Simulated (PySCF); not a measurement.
Compound: C7H16Si2.
Numbering: `[CH2:1]=[CH:2][C@@H:3]1[CH2:4][C@@H:5]1[C@@H:6]([SiH3:7])[CH2:8][SiH3:9]`

Probes without a nucleus sit at each ring's centroid and 1 Å off its mean plane on both sides; NICS is minus the shielding there, NICSzz its component along the normal. Level: GIAO PBE0/pcSseg-1 (PySCF, non-relativistic, gas phase) on the GFN2-xTB geometry, one conformer.

Ring bond lengths (Å), with Mayer bond orders in brackets: C3–C4 1.509 (0.93), C4–C5 1.494 (0.95), C5–C3 1.518 (0.91).

**Question.** What do the NICS probes read (ppm)?

**Answer.** 
```json
{"ring": "C3–C4–C5", "type": "3-membered carbocycle; formal bonds all single", "NICS(0)": "-41.6", "NICS(1), two faces": "-7.5 / -8.1", "NICS(1)zz, two faces": "-18.0 / -22.2", "rms pucker (Å)": "0.00", "centre to ring atoms, mean (Å)": "0.87"}
```

**Question.** What can be read from them?

**Answer.** 
- C3–C4–C5: mean NICS(1)zz -20.1 ppm, shielded. C3, C4, C5 have four or more neighbours; no verdict on aromaticity is drawn. The two faces differ by 4.2 ppm, so no symmetry operation interchanges them. NICS(0) lies 34 ppm below the mean NICS(1).

**Question.** What are the shieldings of the ring atoms and their hydrogens in the same run (means over atoms taken as equivalent)?

**Answer.** 
```csv
atoms,environment,σ isotropic (ppm),"principal values of the symmetric part, first atom (ppm)"
C3,allylic carbon,157.9,"123.8, 148.7, 201.1"
C4,three-membered-ring carbon,170.2,"142.1, 169.2, 199.4"
C5,three-membered-ring carbon,159.1,"133.8, 145.5, 198.0"
H on C3,methine hydrogen,30.16,"24.4, 27.8, 38.2"
H on C4,methylene hydrogen,30.64,"25.3, 26.2, 40.4"
H on C4,methylene hydrogen,31.58,"27.0, 29.4, 38.4"
H on C5,methine hydrogen,30.97,"25.2, 29.4, 38.3"
```

Conformer computed: `[CH2:1]=[CH:2][C@@H:3]1[CH2:4][C@@H:5]1[C@@H:6]([SiH3:7])[CH2:8][SiH3:9]`: C1–C2–C3–C4 -150°, C4–C5–C6–Si7 68°, C5–C6–C8–Si9 64°.

The PBE0/pcSseg-1 NMR shielding run behind this (25 atoms in its input) took 1.8 min of wall time on one thread of Arm Neoverse N1, with a peak memory of 1.1 GiB. The host was shared, so the time is rough.
